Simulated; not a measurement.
Reactions of `[GeH3][NH]C1=C[SiH2]1`.

Computed with an electronic-structure code on PBE0-D4/def2-TZVP structures; ΔE is electronic, products minus reactants. CCSD(T)/CBS is the MP2 limit (def2-TZVPP, def2-QZVPP) plus CCSD(T) − MP2 in def2-TZVPP, frozen cores. For Ge, Se outer-core shells are correlated without core-valence functions, which leaves a few kJ/mol of doubt a bond. Scalar relativity is left out up to krypton. One conformer a species, not always the lowest.

Question: Order these by ΔE at CCSD(T)/CBS, lowest first. (Estimate.)
A. `[GeH3][NH]C1=C[SiH2]1` + `[GeH3][SeH]` → `[GeH3][Se][GeH3]` + `NC1=C[SiH2]1`
B. `[GeH3][NH]C1=C[SiH2]1` + `CC=[Se]` → `C[C]([GeH3])=[Se]` + `NC1=C[SiH2]1`
C. `[GeH3][NH]C1=C[SiH2]1` + `CC#CS` → `CC#C[S][GeH3]` + `NC1=C[SiH2]1`
D. `[GeH3][NH]C1=C[SiH2]1` + `NB(O)Cl` → `NB(Cl)[O][GeH3]` + `NC1=C[SiH2]1`
E. `[GeH3][NH]C1=C[SiH2]1` + `OCF` → `FCOC1=C[SiH2]1` + `[NH2][GeH3]`

Answer: A (-52.0 kJ/mol), C (-38.0 kJ/mol), D (-5.4 kJ/mol), B (+21.8 kJ/mol), E (+39.3 kJ/mol).

Largest T1 diagnostic: 0.016, for `CC=[Se]`.

Wall times of runs on species here: PBE0-D4/def2-TZVP vibrational analysis (11 runs), 24 s to 5 min each. They ran on 2 to 4 threads of various AMD EPYC and Arm Neoverse processors (where recorded), plus one NVIDIA H100 GPU for one of the runs. Some shared hosts and GPUs; development build.
